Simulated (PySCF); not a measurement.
Isomers of C5H5FOSSi, one GFN2-xTB conformer each. Single-point energies are computed at PBE0/pcSseg-1 (PySCF, gas phase, no added dispersion term), electronic only.

```csv
SMILES,GFN2-xTB relative energy (kJ/mol)
O=C(F)c1sccc1[SiH3],0.0
O=C(F)c1cc([SiH3])cs1,12.1
```

Conformers: `[O:1]=[C:2]([F:3])[c:4]1[s:5][cH:6][cH:7][c:8]1[SiH3:9]` with O1–C2–C4–S5 180°; `[O:1]=[C:2]([F:3])[c:4]1[cH:5][c:6]([SiH3:7])[cH:8][s:9]1` with O1–C2–C4–C5 180°.

**Question.** What does PBE0/pcSseg-1 give for the same structures?

**Answer.** 
```json
{"SMILES": "O=C(F)c1sccc1[SiH3]", "PBE0/pcSseg-1 E (Eh)": "-1055.56526", "PBE0/pcSseg-1 (kJ/mol)": "0.0", "GFN2-xTB (kJ/mol)": "0.0", "point group": "Cs"}
{"SMILES": "O=C(F)c1cc([SiH3])cs1", "PBE0/pcSseg-1 E (Eh)": "-1055.56449", "PBE0/pcSseg-1 (kJ/mol)": "2.0", "GFN2-xTB (kJ/mol)": "12.1", "point group": "–"}
```

Both levels put the same isomer lowest. Neighbours about 10 kJ/mol apart or less (O=C(F)c1sccc1[SiH3] and O=C(F)c1cc([SiH3])cs1) can change places with a better method, another conformer or zero-point energy.

**Question.** Which frontier levels, dipoles and rotational constants go with these structures?

**Answer.** 
```csv
SMILES,"HOMO (eV, PBE0/pcSseg-1)",LUMO (eV),dipole (D),"A, B, C (MHz)"
O=C(F)c1sccc1[SiH3],-7.84,-2.38,3.81,"1459, 1269, 684.3"
O=C(F)c1cc([SiH3])cs1,-7.84,-2.27,4.36,"2336, 700.3, 542.2"
```

Of two timed runs behind this (PBE0/pcSseg-1 NMR shielding; inputs of 14 atoms), the shorter took 32 s of wall time and the longer 53 s, on one thread of Intel Xeon 6975P-C (where recorded). Some hosts were shared with other jobs, which can slow a run.
